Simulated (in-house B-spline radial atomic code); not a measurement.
Ionisation energies along the 11-electron series, configuration [Ne] 3s1, as differences of self-consistent energies. NIST's values go from ground level to ground level; the uncertainty of those that are theory runs from under 0.1 % in few-electron ions to several per cent in heavy many-electron ones. Computed with a radial B-spline atomic code at the basis-set limit: non-relativistic Hartree-Fock, average of the configuration, point nuclei.

This level leaves out relativity, spin-orbit splitting included, which matters for heavy ions.

| ion | configuration after | ionisation energy (eV) | IE/(q+1)² (eV) | -ε less Coulomb ΔSCF (eV) | tabulated value (eV) | computed minus tabulated (eV) |
| --- | --- | --- | --- | --- | --- | --- |
| Bi72+ | [He] 2s2 2p6 | 8534.3 | 1.6015 | 0.075553 | 9430 | -896 |
| Po73+ | [He] 2s2 2p6 | 8763.2 | 1.6003 | 0.075654 | 9710 | -947 |
| At74+ | [He] 2s2 2p6 | 8995.2 | 1.5991 | 0.075753 | 9990 | -995 |
| Rn75+ | [He] 2s2 2p6 | 9230.1 | 1.598 | 0.075849 | 10290 | -1060 |
| Fr76+ | [He] 2s2 2p6 | 9468.1 | 1.5969 | 0.075943 | 10590 | -1122 |
| Ra77+ | [He] 2s2 2p6 | 9709.1 | 1.5958 | 0.076035 | 10890 | -1181 |
| Ac78+ | [He] 2s2 2p6 | 9953.2 | 1.5948 | 0.076125 | 11200 | -1247 |
| Th79+ | [He] 2s2 2p6 | 10200.2 | 1.5938 | 0.076213 | 11510 | -1310 |
| Pa80+ | [He] 2s2 2p6 | 10450.3 | 1.5928 | 0.076298 | 11840 | -1390 |
| U81+ | [He] 2s2 2p6 | 10703.4 | 1.5918 | 0.076382 | 12160 | -1457 |
| Np82+ | [He] 2s2 2p6 | 10959.5 | 1.5909 | 0.076464 | 12500 | -1540 |
| Pu83+ | [He] 2s2 2p6 | 11218.7 | 1.5899 | 0.076545 | 12840 | -1621 |
| Am84+ | [He] 2s2 2p6 | 11480.8 | 1.589 | 0.076623 | 13190 | -1709 |
| Cm85+ | [He] 2s2 2p6 | 11746.0 | 1.5882 | 0.0767 | 13550 | -1804 |
| Bk86+ | [He] 2s2 2p6 | 12014.3 | 1.5873 | 0.076775 | 13910 | -1896 |
| Cf87+ | [He] 2s2 2p6 | 12285.5 | 1.5865 | 0.076849 | 14280 | -1994 |
| Es88+ | [He] 2s2 2p6 | 12559.8 | 1.5856 | 0.076921 | 14700 | -2140 |
| Fm89+ | [He] 2s2 2p6 | 12837.1 | 1.5848 | 0.076992 | 15000 | -2163 |
| Md90+ | [He] 2s2 2p6 | 13117.4 | 1.584 | 0.077061 | 15400 | -2283 |
| No91+ | [He] 2s2 2p6 | 13400.7 | 1.5833 | 0.077129 | 15800 | -2399 |

Timing: 40 timed runs behind this took 0.02 to 0.04 s of wall time each (median 0.03 s), on one thread (processor not recorded).
